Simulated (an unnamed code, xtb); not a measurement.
## Ranking isomers of C4H7BN2S

3 gas-phase structures of C4H7BN2S, from a drawn sample of its isomers (lower ones may exist). Each was relaxed with GFN2-xTB; where two conformers were screened, the lower at r2SCAN-D4/def2-SVP//GFN2-xTB is listed:

A. `CC#[N+][BH2-]SCC#N`, a singlet
B. `CSCC#[N+][BH2-]C#N`, a singlet
C. `NB(N)c1cccs1`, a singlet

**Question.** Estimate their order in r2SCAN-D4/def2-SVP//GFN2-xTB energy at these geometries, lowest first.

**Answer.** Calculated order at r2SCAN-D4/def2-SVP//GFN2-xTB: C (0.0), A (73.3), B (87.3) kcal/mol.

Energies above the lowest of each column, in kcal/mol; the last columns are at r2SCAN-D4/def2-SVP geometries and were run for some of them only (a dash: not run or not comparable):

```csv
structure,GFN2-xTB,HF/STO-3G,r2SCAN-D4/def2-SVP//GFN2-xTB,r2SCAN-D4/def2-SVP,CCSD(T)/def2-SVP + ΔMP2/def2-TZVPP
C,0.0,0.0,0.0,0.0,0.0
A,40.3,63.4,73.3,71.1,65.5
B,62.6,63.6,87.3,–,–
```

Every level run on C puts it lowest or level with the lowest. Flexible structures stand in one conformer each, not always the lowest. Frequencies (GFN2-xTB) were run for A, C alone. The ΔMP2 step shifts differences by up to 8.9 kcal/mol, which makes them less sure. ΔMP2 is the change of the MP2 energy from the smaller to the larger basis.

Programs: unnamed code, xtb 6.7.1.

Wall time of the runs with 15 atoms in the input: unnamed code (12 runs), 0.2 to 38 s each. They ran on 4 threads of Arm Neoverse V2. The times give a sense of scale. The hosts were shared, and the unnamed code was a development build.
